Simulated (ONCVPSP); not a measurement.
Cutoff test, plutonium, ONCV

- Element: Pu
- Generator: ONCVPSP 4.0.1
- Type: optimised norm-conserving Vanderbilt (ONCV)
- Functional: PBE
- Relativity: scalar-relativistic
- Frozen core: [Xe] 4f14 5d10
- Valence charge: 16
- Reference configuration: 5f6 6s2 6p6 7s2
- Partial waves: 6s+7s: rc 2.05 bohr, ncon 4, nbas 8, qcut 4.5 1/bohr, 2 projectors; 6p: rc 2.40 bohr, ncon 4, nbas 9, qcut 4.8 1/bohr, 2 projectors, debl 2.4 Ha; d scattering state at 0.02 Ha: rc 2.10 bohr, ncon 5, nbas 10, qcut 4.3 1/bohr, 2 projectors, debl 4 Ha; 5f: rc 1.90 bohr, ncon 5, nbas 9, qcut 9.3 1/bohr, 1 projector
- Local potential: polynomial inside 1.50 bohr (lpopt 4, dvloc0 0 Ha)
- Core correction: Teter function, fcfact 6, rcfact 1.45

In the d channel the program set the typed energies aside and used 0.050, 4.050 Ha.

Task: For each optimised wave give the share of its norm inside rc, the residual kinetic energy above qcut (Ha) and the cutoffs (Ha) for errors of 10, 1, 0.1 and 0.01 mHa per electron.

Result:

```json
{"wave": "6s", "norm inside rc": "0.913", "residual KE": "6.9e-04", "10 mHa": "7.0", "1 mHa": "9.7", "0.1 mHa": "36.5", "0.01 mHa": "44.8"}
{"wave": "7s", "norm inside rc": "0.046", "residual KE": "3.1e-04", "10 mHa": "5.1", "1 mHa": "8.7", "0.1 mHa": "15.3", "0.01 mHa": "41.5"}
{"wave": "6p", "norm inside rc": "0.857", "residual KE": "2.2e-05", "10 mHa": "3.7", "1 mHa": "6.6", "0.1 mHa": "9.9", "0.01 mHa": "21.4"}
{"wave": "p projector 2", "norm inside rc": "0.167", "residual KE": "2.5e-04", "10 mHa": "4.6", "1 mHa": "9.3", "0.1 mHa": "17.7", "0.01 mHa": "55.6"}
{"wave": "d projector 1", "norm inside rc": "0.338", "residual KE": "2.0e-04", "10 mHa": "3.7", "1 mHa": "5.3", "0.1 mHa": "11.6", "0.01 mHa": "42.2"}
{"wave": "d projector 2", "norm inside rc": "0.097", "residual KE": "6.3e-03", "10 mHa": "7.8", "1 mHa": "16.2", "0.1 mHa": "72.3", "0.01 mHa": "105.6"}
{"wave": "5f", "norm inside rc": "0.802", "residual KE": "1.4e-05", "10 mHa": "30.5", "1 mHa": "35.7", "0.1 mHa": "39.6", "0.01 mHa": "46.1"}
```

The occupied waves need 36 Ha and 40 Ha for 1 and 0.1 mHa. Note: no bound ghost flagged; GHOST(+) flagged for s at 88.9 eV. 1 of 4 tests not solved or not reliable.

The ONCVPSP run behind this needed 21 s of wall time on one thread (processor not recorded).
